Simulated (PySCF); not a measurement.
## Cost of excited-state runs on SMILES C#Cc1ccc[cH+]cc1, [C9H7]+, charge +1

Mapped SMILES: `[CH:1]#[C:2][c:3]1[cH:4][cH:5][cH:6][cH+:7][cH:8][cH:9]1`. Hydrogens are named by the atom that carries them.

PySCF with density fitting, on 1 thread of an Intel Xeon Platinum 8375C, shared host. Command: `OMP_NUM_THREADS=1 python excited_run.py task.json out`

Question: How long does each of these runs take, and how much memory?
- first hyperpolarisability, CAM-B3LYP/aug-cc-pVDZ; writes grids
- excited states, CAM-B3LYP/def2-TZVP; Tamm-Dancoff; spin-orbit couplings; 6 states; 5 triplets; quadratic response for 4 states; writes grids
- excited states, CAM-B3LYP/aug-cc-pVDZ; two-photon moments; 8 states; quadratic response for 6 states; 0 triplets

Answer: 
| run | level | basis functions | wall time | peak memory (GiB) |
| --- | --- | --- | --- | --- |
| first hyperpolarisability | CAM-B3LYP/aug-cc-pVDZ | 270 | 68 s | 1.1 |
| excited states | CAM-B3LYP/def2-TZVP | 321 | 97 s | 1.4 |
| excited states | CAM-B3LYP/aug-cc-pVDZ | 270 | 72 s | 1.1 |

Times from a shared host are rough.
